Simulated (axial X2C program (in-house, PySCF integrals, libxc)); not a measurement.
## Photoelectron levels of NhF by EOM-IP-CCSD

Calculated with an axial X2C code built on PySCF integrals: two-component X2C with atomic mean-field Coulomb and Gaunt terms, Gaussian nuclei, basis Nh dyall-cv3z, F dyall-av3z with contracted cores.

R = 2.195 Å (near the PBE0 minimum at charge 0 of the determinant lowest at the starting distance; the state shown can have its own minimum elsewhere).

Hartree–Fock spinors of NhF (one of each Kramers pair; a window near the gap, which can cut inner shells):

| ω | occupied | ε (eV) | character |
| --- | --- | --- | --- |
| 5/2 | yes | -17.28 | 100% Nh d |
| 3/2 | yes | -17.27 | 94% Nh d, 6% F p |
| 1/2 | yes | -16.67 | 58% Nh s, 25% Nh d, 15% F p |
| 3/2 | yes | -13.58 | 92% F p, 6% Nh d |
| 1/2 | yes | -13.57 | 93% F p, 5% Nh d |
| 1/2 | yes | -11.78 | 56% F p, 18% Nh s, 15% Nh p |
| 1/2 | no | -0.28 | 88% Nh p, 7% F p, 2% Nh d |
| 3/2 | no | 0.89 | 95% Nh p, 4% F p |
| 1/2 | no | 1.45 | 93% Nh p, 2% Nh d |
| 1/2 | no | 2.71 | 96% Nh p |
| 1/2 | no | 4.07 | 59% Nh s, 22% F p, 13% F s |
| 3/2 | no | 4.45 | 90% Nh p, 9% F p |

Vertical ionisation energies of NhF to the states of NhF⁺:

```json
{"Ω of NhF⁺": "1/2", "vertical IE (eV)": "10.660", "above lowest (cm⁻¹)": "0", "ionised spinor": "70% F pσ, 11% Nh pσ, 8% Nh sσ", "one-hole weight": "0.93"}
{"Ω of NhF⁺": "3/2", "vertical IE (eV)": "11.209", "above lowest (cm⁻¹)": "4428", "ionised spinor": "96% F pπ", "one-hole weight": "0.92"}
{"Ω of NhF⁺": "1/2", "vertical IE (eV)": "11.261", "above lowest (cm⁻¹)": "4848", "ionised spinor": "95% F pπ", "one-hole weight": "0.92"}
{"Ω of NhF⁺": "1/2", "vertical IE (eV)": "16.929", "above lowest (cm⁻¹)": "50569", "ionised spinor": "62% Nh sσ, 21% F pσ", "one-hole weight": "0.94"}
{"Ω of NhF⁺": "3/2", "vertical IE (eV)": "17.079", "above lowest (cm⁻¹)": "51776", "ionised spinor": "80% Nh dπ, 18% Nh dδ", "one-hole weight": "0.95"}
{"Ω of NhF⁺": "1/2", "vertical IE (eV)": "17.105", "above lowest (cm⁻¹)": "51985", "ionised spinor": "48% Nh dσ, 33% Nh dπ, 15% Nh sσ", "one-hole weight": "0.96"}
```

(1) How far does the lowest EOM-IP-CCSD energy lie from the Koopmans value −ε of the highest filled spinor?

(2) Take the first Ω = 1/2 and Ω = 3/2 rows of π character: how far apart are they, and which lies lower?

This point took 25 s on 1 thread of Arm Neoverse V1, on a shared host.

Reference electrons by ω block (each with its −ω partner): 1/2: 33, 3/2: 18, 5/2: 8, 7/2: 2. 20 electrons of NhF correlated (inner shells frozen), 88 natural virtual spinors (a truncated set); levels can be off by some tenths of an eV. Roots sought by Ω: (1/2: 4, 3/2: 3, 5/2: 1); the list ends where they run out and leaves out roots under 60 % one-particle weight. The solver can skip a root, and states that need a further excitation, which the method places far too high, are missing though they may lie low or lowest. T1 of the reference 0.015 (Lee–Taylor). Number of frozen shells: Nh 6 s, 5 p, 3 d, 2 f; F 1 s.

## Answers

(1) 10.660 eV against 11.78 eV, a shift of -1.12 eV: relaxation of the final state lowers the energy and the loss of correlation raises it.

(2) E(3/2) − E(1/2) = 4428 − 4848 = -420 cm⁻¹ at EOM-IP-CCSD: inverted, Ω = 3/2 lower. Splittings at this level can be off by ten to twenty per cent.
